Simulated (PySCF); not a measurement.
# The 11-electron isoelectronic series, non-relativistic

All values are computed (PySCF 2.14, energy differences of UHF-based or UKS calculations, no spin-orbit coupling). Each ion has its own even-tempered basis scaled to its charge (16s10p4d4f for the first); frozen: 1s2. Ionisation energies in eV, correlation energies of the ion in mhartree.

```csv
ion,configuration,UHF,LDA,PBE,PBE0,r2SCAN,MP2 (outer shells),CCSD (outer shells),E_corr MP2,E_corr CCSD(T),"NIST (with spin-orbit, Breit and QED)"
Th⁷⁹⁺,[Ne] 3s1 (2S),10189.7,10193.5,10199.4,10197.1,10187.4,10190.4,10190.4,-321.0,-321.9,11510 ± 140 (t)
U⁸¹⁺,[Ne] 3s1 (2S),10692.5,10696.3,10702.4,10700.0,10690.1,10693.2,10693.2,-321.0,-321.9,12160 ± 160 (t)
Pu⁸³⁺,[Ne] 3s1 (2S),11207.0,11211.0,11217.2,11214.8,11204.6,11207.7,11207.7,-321.2,-322.1,12840 ± 190 (t)
Am⁸⁴⁺,[Ne] 3s1 (2S),11469.0,n/a,n/a,n/a,n/a,11469.7,11469.7,n/a,-322.0,13190 ± 200 (t)
Cm⁸⁵⁺,[Ne] 3s1 (2S),11733.7,11737.7,11744.1,11741.7,11731.2,11734.4,11734.4,-321.3,-322.1,13550 ± 220 (t)
Cf⁸⁷⁺,[Ne] 3s1 (2S),12272.7,12276.7,12283.3,12280.8,12270.1,12273.4,12273.4,-321.3,-322.2,14280 ± 250 (t)
Fm⁸⁹⁺,[Ne] 3s1 (2S),12823.8,12827.9,12834.6,12832.0,12821.2,12824.5,12824.5,-321.4,-322.2,15000 ± 300 (t)
No⁹¹⁺,[Ne] 3s1 (2S),13386.6,13390.8,13397.7,13395.1,13383.9,13387.3,13387.3,-321.6,-322.4,15800 ± 300 (t)
Rf⁹³⁺,[Ne] 3s1 (2S),13961.9,13966.1,13973.2,13970.5,13959.1,13962.6,13962.6,-321.6,-322.4,16700 ± 400 (t)
Sg⁹⁵⁺,[Ne] 3s1 (2S),14549.2,14553.5,14560.7,14558.0,14546.4,14549.9,14549.9,-321.7,-322.4,17500 ± 400 (t)
```

Each ion has its own basis, so a series isn't perfectly smooth.

NIST values marked (s) are semi-empirical, (t) theoretical. Open shells are high-spin determinants of the terms that Hund's rules give.

All relativistic terms are absent from the calculated values; where these lie close to NIST, scalar and spin-orbit shifts of opposite sign can cancel.
